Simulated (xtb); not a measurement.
C₃H₁₂AsIn, triplet, at the geometry of the source list (GFN-xTB shapes and energies of metal compounds can be far from the true ones) (a higher spin typed on purpose: for a closed-shell molecule this is an excited state); GFN2-xTB (xtb).

The xtb input:
```
$ xtb mol.xyz --gfn 2 --uhf 2 --json

# file mol.xyz
17

In     0.06800000     0.43760000     0.80770000
C      2.29200000     0.47700000     0.60500000
H      2.70570000    -0.51210000     0.79990000
H      2.74940000     1.18710000     1.29310000
H      2.54790000     0.77200000    -0.41210000
C     -0.95010000    -1.25880000     1.85050000
H     -1.33480000    -1.93960000     1.09290000
H     -1.78440000    -0.91460000     2.46100000
H     -0.25290000    -1.80350000     2.48470000
C     -1.15000000     2.10770000    -0.04720000
H     -1.97940000     2.37910000     0.60560000
H     -1.55730000     1.77670000    -1.00210000
H     -0.53670000     2.99090000    -0.21900000
As    -0.14720000    -1.12860000    -1.99380000
H      0.74230000    -2.21150000    -2.52250000
H     -0.07770000    -0.45570000    -3.32970000
H     -1.33480000    -1.90360000    -2.47380000
```

What the program printed (banner, timings and long lists left out):

```
   ID    Z sym.   atoms
    1   49 In     1
    2    6 C      2, 6, 10
    3    1 H      3-5, 7-9, 11-13, 15-17
    4   33 As     14

           -------------------------------------------------
          |                Calculation Setup                |
           -------------------------------------------------

molecular fragmentation (1/2 indicates fragments):
11111111111112222
# atoms in fragment 1/2:    13     4
 fragment masses (1/2) :      159.92       77.95
CMA distance (Bohr)    :   6.140
constraining FC (au)   :  0.0500

           -------------------------------------------------
          |                 G F N 2 - x T B                 |
           -------------------------------------------------

          ...................................................
          :                      SETUP                      :
          :.................................................:
          :  # basis functions                  44          :
          :  # atomic orbitals                  42          :
          :  # shells                           24          :
          :  # electrons                        32          :
          :  max. iterations                   250          :
          :  Hamiltonian                  GFN2-xTB          :
          :  restarted?                      false          :
          :  GBSA solvation                  false          :
          :  PC potential                    false          :
          :  electronic temp.          300.0000000     K    :
          :  accuracy                    1.0000000          :
          :  -> integral cutoff          0.2500000E+02      :
          :  -> integral neglect         0.1000000E-07      :
          :  -> SCF convergence          0.1000000E-05 Eh   :
          :  -> wf. convergence          0.1000000E-03 e    :
          :  Broyden damping             0.4000000          :
          :  net charge                          0          :
          :  unpaired electrons                  2          :
          ...................................................

 iter      E             dE          RMSdq      gap      omega  full diag
   1    -16.0192672 -0.160193E+02  0.551E+00    0.71       0.0  T
   2    -16.0680472 -0.487800E-01  0.334E+00    0.99       1.0  T
   3    -16.0259623  0.420850E-01  0.210E+00    0.90       1.0  T
   4    -15.9881955  0.377668E-01  0.266E+00    0.80       1.0  T
   5    -16.0449126 -0.567171E-01  0.159E+00    0.85       1.0  T
   6    -16.0606201 -0.157075E-01  0.124E+00    0.85       1.0  T
   7    -16.0605082  0.111854E-03  0.101E+00    0.85       1.0  T
   8    -16.0550936  0.541461E-02  0.106E+00    0.87       1.0  T
   9    -16.0732579 -0.181643E-01  0.149E-01    0.86       1.0  T
  10    -16.0721125  0.114543E-02  0.311E-01    0.86       1.0  T
  11    -16.0732383 -0.112577E-02  0.691E-02    0.86       1.0  T
  12    -16.0732372  0.107240E-05  0.622E-02    0.86       1.0  T
  13    -16.0732624 -0.251823E-04  0.258E-02    0.86       1.0  T
  14    -16.0732685 -0.613463E-05  0.129E-02    0.86       1.9  T
  15    -16.0732698 -0.129820E-05  0.375E-03    0.86       6.5  T
  16    -16.0732699 -0.655921E-07  0.267E-03    0.86       9.1  T
  17    -16.0732699 -0.729665E-07  0.266E-04    0.86      91.2  T
  18    -16.0732699 -0.395495E-09  0.175E-04    0.86     138.4  T

   *** convergence criteria satisfied after 18 iterations ***

 transition dipole moment (au) for excitation:          16          17
     X       Y       Z
  -0.5448   1.5212  -0.8184  total (au/Debye):    1.811   4.604
 dE (eV)             :    4.214
 oscillator strength :  0.47894E+00

         :::::::::::::::::::::::::::::::::::::::::::::::::::::
         ::                     SUMMARY                     ::
         :::::::::::::::::::::::::::::::::::::::::::::::::::::
         :: total energy             -15.892819002975 Eh    ::
         :: gradient norm              0.101937939881 Eh/a0 ::
         :: HOMO-LUMO gap              0.863781966838 eV    ::
         ::.................................................::
         :: SCC energy               -16.073180551907 Eh    ::
         :: -> isotropic ES            0.009975612304 Eh    ::
         :: -> anisotropic ES          0.004715478887 Eh    ::
         :: -> anisotropic XC          0.010201440657 Eh    ::
         :: -> dispersion             -0.009853687310 Eh    ::
         :: repulsion energy           0.180361548932 Eh    ::
         :: add. restraining           0.000000000000 Eh    ::
         :: total charge              -0.000000000291 e     ::
         :::::::::::::::::::::::::::::::::::::::::::::::::::::

           -------------------------------------------------
          |                Property Printout                |
           -------------------------------------------------

    * Orbital Energies and Occupations

         #    Occupation            Energy/Eh            Energy/eV
      -------------------------------------------------------------
         1        2.0000           -0.6123062             -16.6617
       ...           ...                  ...                  ...
         5        2.0000           -0.4951989             -13.4750
         6        2.0000           -0.4564934             -12.4218
         7        2.0000           -0.4563464             -12.4178
         8        2.0000           -0.4561978             -12.4138
         9        2.0000           -0.4553485             -12.3907
        10        2.0000           -0.4543317             -12.3630
        11        2.0000           -0.4522074             -12.3052
        12        2.0000           -0.4517854             -12.2937
        13        2.0000           -0.4513405             -12.2816
        14        2.0000           -0.4191482             -11.4056
        15        1.5033           -0.3642774              -9.9125
        16        1.4967           -0.3642527              -9.9118
        17        1.0000           -0.2094052              -5.6982 (HOMO)
        18                         -0.1776618              -4.8344 (LUMO)
        19                         -0.1769150              -4.8141
        20                         -0.1063571              -2.8941
        21                         -0.0275258              -0.7490
        22                         -0.0236384              -0.6432
        23                          0.0499626               1.3596
        24                          0.0517166               1.4073
        25                          0.1046326               2.8472
        26                          0.1290664               3.5121
        27                          0.1298911               3.5345
        28                          0.1654007               4.5008
       ...                                ...                  ...
        42                          1.1255246              30.6271
      -------------------------------------------------------------
                  HL-Gap            0.0317434 Eh            0.8638 eV
             Fermi-level           -0.2789884 Eh           -7.5917 eV

     #   Z          covCN         q      C6AA      α(0)
     1  49 In       3.024     0.139   276.569    31.379
     2   6 C        3.618    -0.181    24.593     7.153
     3   1 H        0.925     0.038     2.472     2.458
     4   1 H        0.925     0.039     2.457     2.451
     5   1 H        0.925     0.037     2.489     2.467
     6   6 C        3.617    -0.181    24.592     7.153
     7   1 H        0.925     0.036     2.506     2.476
     8   1 H        0.925     0.040     2.449     2.447
     9   1 H        0.925     0.040     2.451     2.448
    10   6 C        3.617    -0.180    24.583     7.152
    11   1 H        0.925     0.040     2.453     2.449
    12   1 H        0.925     0.036     2.508     2.477
    13   1 H        0.925     0.040     2.450     2.448
    14  33 As       3.405     0.092   211.536    26.652
    15   1 H        0.972    -0.011     3.248     2.816
    16   1 H        0.972    -0.011     3.255     2.819
    17   1 H        0.972    -0.011     3.256     2.820

 Mol. C6AA /au·bohr⁶  :       4260.638889
 Mol. C8AA /au·bohr⁸  :     226229.572723
 Mol. α(0) /au        :        110.066370

Wiberg/Mayer (AO) data.
largest (>0.10) Wiberg bond orders for each atom

 ---------------------------------------------------------------------------
     #   Z sym  total        # sym  WBO       # sym  WBO       # sym  WBO
 ---------------------------------------------------------------------------
     1  49 In   2.226 --     2 C    0.538    10 C    0.535     6 C    0.535
                            14 As   0.192
     2   6 C    3.433 --     4 H    0.952     3 H    0.950     5 H    0.947
                             1 In   0.538
     3   1 H    0.993 --     2 C    0.950
     4   1 H    0.994 --     2 C    0.952
     5   1 H    0.993 --     2 C    0.947
     6   6 C    3.431 --     8 H    0.952     9 H    0.952     7 H    0.943
                             1 In   0.535
     7   1 H    0.994 --     6 C    0.943
     8   1 H    0.993 --     6 C    0.952
     9   1 H    0.993 --     6 C    0.952
    10   6 C    3.430 --    11 H    0.953    13 H    0.952    12 H    0.942
                             1 In   0.535
    11   1 H    0.993 --    10 C    0.953
    12   1 H    0.994 --    10 C    0.942
    13   1 H    0.993 --    10 C    0.952
    14  33 As   3.188 --    16 H    0.967    17 H    0.966    15 H    0.965
                             1 In   0.192
    15   1 H    0.998 --    14 As   0.965
    16   1 H    0.998 --    14 As   0.967
    17   1 H    0.998 --    14 As   0.966
 ---------------------------------------------------------------------------

Topologies differ in total number of bonds
Writing topology from bond orders to xtbtopo.mol

molecular dipole:
                 x           y           z       tot (Debye)
 q only:       -0.019      -0.143      -0.246
   full:       -0.039      -0.263      -0.500       1.439
molecular quadrupole (traceless):
                xx          xy          yy          xz          yz          zz
 q only:       -0.719       0.031      -0.142       0.082       0.891       0.861
  q+dip:       -0.008      -0.041      -0.026      -0.047      -0.060       0.034
   full:        0.357      -0.049       0.111      -0.041      -0.473      -0.468

           -------------------------------------------------
          | TOTAL ENERGY              -15.892819002975 Eh   |
          | GRADIENT NORM               0.101937939881 Eh/α |
          | HOMO-LUMO GAP               0.863781966838 eV   |
           -------------------------------------------------

normal termination of xtb
```
